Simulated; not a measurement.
Reactions of C₃H₆BN, SMILES `BC1(C)C=N1`.

Program: an electronic-structure code. Geometries: PBE0-D4/def2-TZVP. ΔE: electronic, gas phase. CCSD(T)/CBS is the MP2 limit (def2-TZVPP, def2-QZVPP) plus CCSD(T) − MP2 in def2-TZVPP, frozen cores. This one scheme is used for every species, atoms too. No spin–orbit coupling; open shells (•) take unrestricted orbitals. Spin–orbit coupling would lower the free atoms: a little for B, C. Bonds to Ge are less sure, by a few kJ/mol each and by 10 to 20 or more in all where they break to atoms, as the def2 sets lack core-valence functions. Scalar relativity is left out up to krypton. Each species was taken in one conformer, which may not be the lowest. Close contacts that the SMILES don't draw, and that count in the energies: O···B 1.66 Å in `BC(O)O`; B···O 1.72 Å in `BOC(B)O`.

Question: Order these by ΔE at CCSD(T)/CBS, lowest first. (An estimate is asked.)
A. `BC1(C)C=N1` + `BC(O)O` → `BOC(B)O` + `CC1C=N1`
B. `BC1(C)C=N1` → B• + 3 C• + 6 H• + N•
C. `BC1(C)C=N1` → `C=C1CBN1`
D. `BC1(C)C=N1` + H–F → `CC1(F)C=N1` + BH₃
E. `BC1(C)C=N1` → `BC1C=CN1`
F. `BC1(C)C=N1` + `CC(O)F` → `BOC(C)F` + `CC1C=N1`
G. `BC1(C)C=N1` + `[NH2][GeH3]` → `B[NH][GeH3]` + `CC1C=N1`
H. `BC1(C)C=N1` → `BC1C=N1` + `[CH2]` (triplet)

Answer: C (-2.45 eV), G (-1.35 eV), F (-1.23 eV), A (-1.07 eV), E (-0.25 eV), D (+0.77 eV), H (+4.59 eV), B (+44.91 eV).

Largest T1 diagnostic: 0.015, for `BC1C=CN1`.

Wall times of runs on species here (2 to 11 atoms): PBE0-D4/def2-TZVPP single point (15 runs), 0.15 to 10 s each; PBE0-D4/def2-TZVP vibrational analysis (14 runs), 1.2 s to 3.9 min each. They ran on 2 to 4 threads of various AMD EPYC, Arm Neoverse and Intel Xeon processors (where recorded). Some hosts were shared, so the times are rough. The program was a development build.
